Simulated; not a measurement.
Isoelectronic series with 15 electrons, all held in the configuration [Ne] 3s2 3p3, which need not be the ground one along the series. Method: scalar-relativistic Kohn-Sham, PBEsol, spin-polarised, spherical densities, point nucleus; open shells are filled with parallel spins first (spin-orbit coupling, left out, can overturn this in heavy ions); computed with a radial shooting solver on a logarithmic mesh with Libxc functionals. Total energies (hartree) and orbital eigenvalues (Ry) (* marks an orbital that is empty in some or all of the ions):

| ion | E (hartree) | 3p down* | 3p up | 3s down |
|---|---|---|---|---|
| P | -341.38110 | -0.27295 | -0.45880 | -0.88455 |
| Ca5+ | -671.38414 | -6.80066 | -7.21835 | -8.29672 |
| Mn10+ | -1118.30406 | -19.20346 | -19.83056 | -21.63444 |
| Zn15+ | -1683.58524 | -37.30430 | -38.13682 | -40.76661 |
| Br20+ | -2369.31950 | -61.10557 | -62.14276 | -65.75288 |
| Zr25+ | -3178.14632 | -90.65078 | -91.89308 | -96.70949 |
| Rh30+ | -4113.27983 | -126.0051 | -127.4536 | -133.7931 |
| Sn35+ | -5178.57000 | -167.2502 | -168.9064 | -177.2000 |
| Cs40+ | -6378.5888 | -214.4833 | -216.3491 | -227.1696 |
| Nd45+ | -7718.7447 | -267.8164 | -269.8941 | -283.9907 |
| Tb50+ | -9205.4331 | -327.3769 | -329.6691 | -348.0109 |
| Yb55+ | -10846.2361 | -393.3080 | -395.8178 | -419.6479 |
| Re60+ | -12650.1904 | -465.7696 | -468.5006 | -499.4066 |
| Hg65+ | -14628.1540 | -544.9391 | -547.8955 | -587.9009 |
| At70+ | -16793.3189 | -631.0125 | -634.1991 | -685.8855 |
| Th75+ | -19161.9484 | -724.2055 | -727.6281 | -794.3004 |
| Am80+ | -21754.4720 | -824.7546 | -828.4200 | -914.3379 |
| Fm85+ | -24597.1790 | -932.9183 | -936.8348 | -1047.545 |
| Db90+ | -27724.9717 | -1048.977 | -1053.155 | -1195.987 |
| Ds95+ | -31186.1313 | -1173.233 | -1177.686 | -1362.537 |
| Mc100+ | -35051.2751 | -1306.008 | -1310.751 | -1551.402 |

Cost: 21 timed runs behind this took 0.1 to 0.14 s of wall time each (median 0.13 s), on one thread (processor not recorded).
